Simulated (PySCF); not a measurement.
Al2(mu-H)2(Cl)4 (Al2Cl4H2), SMILES [AlH]([Cl])[Cl].[AlH]([Cl])[Cl] (of the two monomers; the molecule is their bridged dimer), neutral, multiplicity 1.

Geometry optimised at B3LYP-D3(BJ)/def2-SVP. The isomer is the one that the SMILES or the coordinates give; other isomers of the formula were not compared.

Computed with TDA-PBE/def2-SVPD run with PySCF.

Vertical excitations.  State labels are in the subgroup D2h.

```tsv
state	symmetry	energy (eV)	λ (nm)	f	main pairs
S1	B2g	5.52	225	0.000	HOMO→LUMO 100 %
S2	B2u	5.54	224	0.005	HOMO−1→LUMO 100 %
S3	B1g	5.74	216	0.000	HOMO−3→LUMO 100 %
S4	B3g	5.77	215	0.000	HOMO−2→LUMO 99 %
S5	Au	5.78	214	0.000	HOMO−4→LUMO 100 %
S6	B1u	5.95	209	0.053	HOMO−5→LUMO 95 %
S7	Ag	5.99	207	0.000	HOMO−6→LUMO 99 %
S8	B3u	6.15	202	0.034	HOMO−7→LUMO 98 %
S9	B1g	6.47	192	0.000	HOMO−1→LUMO+1 99 %
S10	B1u	6.56	189	0.001	HOMO−1→LUMO+2 50 %, HOMO→LUMO+1 49 %
T1	B2g	5.28	235	0	HOMO→LUMO 99 %
T2	B2u	5.39	230	0	HOMO−1→LUMO 100 %
T3	B3g	5.60	221	0	HOMO−2→LUMO 100 %
T4	B1g	5.60	221	0	HOMO−3→LUMO 100 %
```
Triplets are in the Tamm–Dancoff approximation.
